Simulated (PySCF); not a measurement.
# [AtO4]-: from structure and modes to constants

Method: PySCF, PBE0, basis At def2-SVPD with ECP60, O def2-SVPD (scalar-relativistic core potentials, no spin–orbit coupling, density fitting).

The singlet minimum has Td symmetry. Masses (u): At 209.98713, O 15.99492.

```xyz
5
charge -1 multiplicity 1, angstrom
At    0.0000    0.0000    0.0000
O     1.1247    1.1247   -1.1247
O    -1.1247   -1.1247   -1.1247
O     1.1247   -1.1247    1.1247
O    -1.1247    1.1247    1.1247
```

Harmonic wavenumbers (cm⁻¹): 201.2 (e, ×2), 239.5 (t2, ×3), 694.0 (a1, ×1), 700.1 (t2, ×3).

Find the principal moments of inertia and the rotational constants. What kind of rotor is it?

About the centre of mass I = 161.85, 161.85, 161.85 u Å². With B = 16.8576/I this gives 0.1042, 0.1042, 0.1042 cm⁻¹. The molecule is a spherical top.

What is the harmonic zero-point energy?

Half the sum of all 9 wavenumbers, 3915/2 = 1958 cm⁻¹, which is 23.4 kJ/mol (1 cm⁻¹ = 0.0119627 kJ/mol).

Give the standard entropy (298.15 K, 1 bar) by its translational, rotational, vibrational and spin parts, and Cp.

Sackur–Tetrode with M = 273.97 u gives 178.9; rotation with symmetry number 12 gives 91.3; vibration 45.6; spin R ln 1 = 0.0. The total is 315.7 J/(mol K), and Cp = 4 R + 51.6 = 84.9 J/(mol K).

This need not be the most stable arrangement of these atoms. No spin–orbit coupling is included, which matters more the heavier the element.

Timing: the PySCF run behind this (5 atoms in its input) took 23 s of wall time on 4 threads of Arm Neoverse V2. The host was shared with other jobs, which can slow a run.
